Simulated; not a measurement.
U IV, 89 electrons, occupied as [Rn] 5f3 (the NIST ground configuration). Method: Dirac Kohn-Sham, PBE, spin-unpolarised, spherical densities, point nucleus; open shells are shared between the two j in proportion to 2j + 1; computed with a radial shooting solver on a logarithmic mesh with Libxc functionals.

Radial electron density D(r) = 4 pi r^2 rho(r):

```
   r/bohr * D(r) (the largest magnitude, 177, reaches the edge; | marks zero)
 0.001318 |         *
 0.001535 |           *
 0.001772 |              *
 0.002063 |                *
 0.002383 |                   *
 0.002752 |                      *
 0.003204 |                          *
   0.0037 |                             *
 0.004307 |                                 *
 0.004974 |                                    *
 0.005745 |                                       *
 0.006688 |                                          *
 0.007723 |                                           *
 0.008991 |                                           *
  0.01038 |                                           *
  0.01199 |                                         *
  0.01396 |                                        *
  0.01612 |                                      *
  0.01877 |                                      *
  0.02168 |                                       *
  0.02503 |                                          *
  0.02914 |                                               *
  0.03366 |                                                   *
  0.03918 |                                                      *
  0.04525 |                                                      *
  0.05226 |                                                   *
  0.06084 |                                               *
  0.07026 |                                            *
  0.08115 |                                            *
  0.09447 |                                                *
   0.1091 |                                                    *
    0.127 |                                                    *
   0.1467 |                                              *
   0.1694 |                                      *
   0.1972 |                                *
   0.2278 |                                 *
   0.2651 |                                     *
   0.3062 |                                     *
   0.3536 |                                *
   0.4117 |                        *
   0.4754 |                *
   0.5535 |            *
   0.6392 |           *
   0.7382 |          *
   0.8594 |        *
   0.9925 |      *
    1.155 |    *
    1.334 |   *
    1.541 |  *
    1.794 | *
    2.072 |*
    2.412 |*
    2.786 *
    3.217 *
    3.745 *
    4.325 *
    5.035 *
    5.815 *
```

D(r) has 4 maxima, at r = 0.00878, 0.0421, 0.117, 0.292 bohr, and minima at 0.0180, 0.0743, 0.209 bohr, inside which lie 2.07, 10.91, 30.15 electrons.

The calculation behind this needed 0.18 s of wall time on one thread (processor not recorded).
